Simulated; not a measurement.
Steps of a relaxation of CH$_{7}$BOSi$_{2}$ with RKS PBE-D4/def2-SVP.

```sh
$ dft run in.yaml --threads 4 --pin off --events-out ev --progress --plain --max-ram 10444MiB
```

```yaml
crystal:
  periodic: [false, false, false]
  atoms:
    - {symbol: Si, position_ang: [-1.335500, -0.915500, 1.296600]}
    - {symbol: O, position_ang: [-1.082500, -0.065000, -0.215300]}
    - {symbol: C, position_ang: [0.245100, -0.230300, -0.551800]}
    - {symbol: B, position_ang: [0.679100, 0.469600, -1.923700]}
    - {symbol: Si, position_ang: [1.302100, 1.168900, -0.155400]}
    - {symbol: H, position_ang: [-1.155100, -2.299400, 1.126400]}
    - {symbol: H, position_ang: [-0.469100, -0.336700, 2.334200]}
    - {symbol: H, position_ang: [-2.743100, -0.628300, 1.674700]}
    - {symbol: H, position_ang: [0.707500, -1.242400, -0.431400]}
    - {symbol: H, position_ang: [0.507900, 0.521500, -3.071600]}
    - {symbol: H, position_ang: [0.640000, 2.477800, 0.097400]}
    - {symbol: H, position_ang: [2.780700, 1.024600, -0.146000]}
basis:
  gaussian: {orbitals: def2-SVP}
hamiltonian: {xc: pbe, dispersion: d4}
relax: {f_tol: 0.03, max_steps: 200}
```

Positions (Å) and forces (eV/Å) along the path, 12 of 25 steps:

```xyz
12
step=1 energy=-19605.6888 eV
Si   -1.335   -0.915    1.297   -1.094    2.530   -0.806
O    -1.083   -0.065   -0.215   -1.601   -1.198    1.573
C     0.245   -0.230   -0.552    0.051   -1.511   -1.951
B     0.679    0.470   -1.924    0.192    0.178    1.892
Si    1.302    1.169   -0.155    1.856    2.007   -0.429
H    -1.155   -2.299    1.126    0.436   -1.967   -0.298
H    -0.469   -0.337    2.334    0.542    0.128    0.354
H    -2.743   -0.628    1.675   -0.289   -0.015    0.050
H     0.708   -1.242   -0.431    0.014   -0.074    0.054
H     0.508    0.521   -3.072   -0.369   -0.171   -1.121
H     0.640    2.478    0.097    0.005    0.115    0.200
H     2.781    1.025   -0.146    0.257   -0.021    0.483
12
step=2 energy=-19606.2674 eV
Si   -1.394   -0.899    1.313   -0.148    0.968   -0.823
O    -1.098   -0.146   -0.224   -0.577   -0.840    1.053
C     0.262   -0.234   -0.588   -0.610   -0.370   -0.809
B     0.642    0.492   -1.948    0.416   -0.043    0.700
Si    1.364    1.226   -0.238    1.298    0.817   -0.488
H    -1.139   -2.336    1.163    0.098   -0.693    0.008
H    -0.448   -0.327    2.321    0.062    0.070    0.145
H    -2.822   -0.632    1.675   -0.011    0.010   -0.009
H     0.763   -1.231   -0.477    0.044    0.067    0.018
H     0.387    0.480   -3.117   -0.275   -0.026   -0.191
H     0.712    2.525    0.127    0.052   -0.023    0.157
H     2.846    1.026    0.026   -0.350    0.063    0.239
12
step=6 energy=-19606.9897 eV
Si   -1.435   -1.002    1.309    0.033   -0.086    0.063
O    -1.122   -0.458   -0.264    0.498   -0.033   -0.220
C     0.174   -0.209   -0.724   -0.141   -0.343    0.310
B     0.584    0.460   -2.003    0.012    0.081   -0.037
Si    1.563    1.279   -0.500    0.033    0.150   -0.295
H    -1.032   -2.450    1.445   -0.031    0.054    0.029
H    -0.653   -0.189    2.312   -0.014    0.008   -0.041
H    -2.908   -0.834    1.531    0.040   -0.026   -0.041
H     1.002   -0.871   -0.310   -0.484    0.147    0.023
H     0.017    0.787   -3.033    0.113    0.100    0.295
H     1.237    2.703   -0.117    0.078   -0.053   -0.040
H     2.649    0.728    0.386   -0.137    0.002   -0.045
12
step=11 energy=-19607.2813 eV
Si   -1.545   -1.149    1.273   -0.038    0.002    0.036
O    -1.150   -0.690   -0.328    0.118   -0.004    0.105
C     0.131   -0.364   -0.647   -0.159    0.028   -0.173
B     0.465    0.594   -1.741   -0.014   -0.065   -0.037
Si    1.862    1.438   -0.783    0.092    0.240    0.168
H    -0.900   -2.468    1.603   -0.016    0.010   -0.005
H    -1.032   -0.089    2.210   -0.022   -0.026   -0.009
H    -3.037   -1.234    1.319    0.015   -0.041   -0.020
H     0.902   -0.858   -0.015    0.005   -0.009    0.076
H    -0.272    1.072   -2.572   -0.010    0.016   -0.001
H     2.033    2.937   -0.613    0.034   -0.153   -0.075
H     2.620    0.754    0.328   -0.005    0.003   -0.065
12
step=12 energy=-19607.2949 eV
Si   -1.575   -1.180    1.278   -0.092   -0.067   -0.048
O    -1.162   -0.709   -0.318    0.124    0.026    0.098
C     0.113   -0.351   -0.619   -0.149    0.005    0.014
B     0.442    0.618   -1.706    0.331    0.217    0.206
Si    1.904    1.472   -0.800   -0.234   -0.075   -0.164
H    -0.902   -2.484    1.613    0.013    0.037    0.014
H    -1.112   -0.102    2.223   -0.055   -0.057   -0.022
H    -3.067   -1.337    1.281    0.091    0.026    0.006
H     0.881   -0.813    0.043    0.001    0.006   -0.005
H    -0.308    1.094   -2.527    0.011    0.004   -0.023
H     2.189    2.963   -0.727   -0.007   -0.179   -0.023
H     2.676    0.772    0.294   -0.033    0.059   -0.055
12
step=16 energy=-19607.3501 eV
Si   -1.696   -1.328    1.284   -0.065   -0.027    0.062
O    -1.216   -0.600   -0.188   -0.004    0.158   -0.009
C     0.036   -0.156   -0.414    0.253   -0.199   -0.100
B     0.423    0.744   -1.544   -0.166    0.049    0.083
Si    2.064    1.489   -0.964   -0.043    0.135    0.061
H    -0.831   -2.528    1.555   -0.009    0.004   -0.002
H    -1.542   -0.327    2.395   -0.011   -0.021   -0.005
H    -3.129   -1.707    1.087    0.026   -0.015    0.009
H     0.785   -0.518    0.329   -0.018   -0.046    0.033
H    -0.334    1.157   -2.393    0.022    0.028   -0.078
H     2.626    2.863   -1.238    0.055   -0.072   -0.086
H     2.892    0.857    0.126   -0.040    0.005    0.033
12
step=17 energy=-19607.3695 eV
Si   -1.708   -1.348    1.287   -0.045   -0.012    0.020
O    -1.223   -0.576   -0.165   -0.012   -0.048   -0.024
C     0.034   -0.158   -0.405    0.106    0.205    0.154
B     0.407    0.786   -1.507   -0.053   -0.069    0.023
Si    2.076    1.505   -0.972    0.084    0.140   -0.060
H    -0.822   -2.538    1.537   -0.007    0.027    0.004
H    -1.595   -0.370    2.427   -0.004   -0.051   -0.057
H    -3.129   -1.761    1.063    0.043    0.013    0.004
H     0.778   -0.509    0.350   -0.026   -0.075   -0.047
H    -0.343    1.193   -2.367    0.017    0.023   -0.030
H     2.739    2.807   -1.387   -0.070   -0.174    0.040
H     2.865    0.914    0.173   -0.033    0.020   -0.026
12
step=19 energy=-19607.3845 eV
Si   -1.738   -1.397    1.283    0.007    0.056   -0.017
O    -1.238   -0.518   -0.106   -0.076   -0.067    0.037
C     0.010   -0.064   -0.317    0.185   -0.028    0.145
B     0.390    0.846   -1.442    0.049    0.077    0.013
Si    2.116    1.515   -1.017   -0.041   -0.032   -0.045
H    -0.791   -2.546    1.505   -0.018    0.022    0.003
H    -1.726   -0.479    2.478   -0.002   -0.055   -0.065
H    -3.124   -1.875    0.979    0.053    0.019    0.001
H     0.755   -0.417    0.440   -0.104    0.043   -0.064
H    -0.350    1.226   -2.324   -0.006    0.013   -0.021
H     2.882    2.679   -1.607   -0.049   -0.076    0.042
H     2.890    0.975    0.162    0.002    0.028   -0.029
12
step=20 energy=-19607.3899 eV
Si   -1.747   -1.420    1.277    0.027    0.056   -0.054
O    -1.242   -0.505   -0.086   -0.035   -0.046    0.045
C    -0.001   -0.020   -0.276    0.102   -0.077    0.142
B     0.376    0.884   -1.406    0.088    0.079   -0.021
Si    2.132    1.506   -1.039   -0.068    0.011   -0.036
H    -0.774   -2.544    1.501   -0.010    0.005    0.004
H    -1.788   -0.526    2.485   -0.002   -0.021   -0.022
H    -3.111   -1.928    0.933    0.030    0.010    0.000
H     0.738   -0.349    0.499   -0.102    0.035   -0.072
H    -0.358    1.249   -2.299   -0.008    0.003   -0.001
H     2.933    2.606   -1.694   -0.030   -0.046    0.006
H     2.920    0.992    0.140    0.008   -0.009    0.009
12
step=22 energy=-19607.3939 eV
Si   -1.753   -1.450    1.262    0.008    0.020   -0.024
O    -1.243   -0.495   -0.069    0.048   -0.004    0.024
C    -0.014    0.038   -0.219   -0.065   -0.023    0.048
B     0.355    0.950   -1.346    0.101    0.037   -0.016
Si    2.149    1.501   -1.060   -0.018    0.053   -0.046
H    -0.745   -2.538    1.506   -0.002    0.005   -0.001
H    -1.873   -0.581    2.482   -0.001   -0.007   -0.012
H    -3.081   -2.008    0.862    0.015    0.004    0.003
H     0.707   -0.258    0.580   -0.027    0.002   -0.030
H    -0.377    1.299   -2.248   -0.005   -0.013    0.014
H     3.005    2.476   -1.838   -0.056   -0.069    0.047
H     2.948    1.011    0.123    0.002   -0.006   -0.009
12
step=24 energy=-19607.3948 eV
Si   -1.752   -1.457    1.255   -0.008   -0.001    0.002
O    -1.244   -0.491   -0.067    0.035    0.009    0.003
C    -0.022    0.060   -0.201   -0.060    0.008   -0.005
B     0.349    0.974   -1.327    0.045    0.003    0.010
Si    2.150    1.502   -1.060   -0.005    0.000   -0.037
H    -0.724   -2.525    1.511   -0.004    0.008    0.000
H    -1.906   -0.592    2.474    0.000   -0.010   -0.013
H    -3.063   -2.042    0.838    0.014    0.005    0.005
H     0.692   -0.227    0.605    0.015   -0.008    0.006
H    -0.386    1.317   -2.229   -0.004    0.001    0.003
H     3.021    2.427   -1.875   -0.024   -0.019    0.024
H     2.961    0.999    0.109   -0.005    0.004    0.003
12
step=25 energy=-19607.3949 eV
Si   -1.750   -1.456    1.255   -0.004   -0.003    0.004
O    -1.245   -0.488   -0.066    0.010    0.019    0.006
C    -0.024    0.063   -0.200   -0.016   -0.017   -0.027
B     0.350    0.976   -1.326    0.004   -0.010    0.007
Si    2.153    1.492   -1.066   -0.018    0.026    0.024
H    -0.719   -2.519    1.513    0.001    0.003    0.000
H    -1.910   -0.591    2.472   -0.002   -0.001    0.000
H    -3.057   -2.047    0.836    0.001   -0.002    0.000
H     0.692   -0.228    0.603    0.011   -0.003    0.008
H    -0.388    1.321   -2.226   -0.001    0.000   -0.004
H     3.019    2.425   -1.871    0.013   -0.005   -0.012
H     2.957    0.997    0.111    0.001   -0.007   -0.006
```

Run time 32 s (4 threads of an Arm Neoverse V2 on a shared host); peak host memory 0.16 GiB.
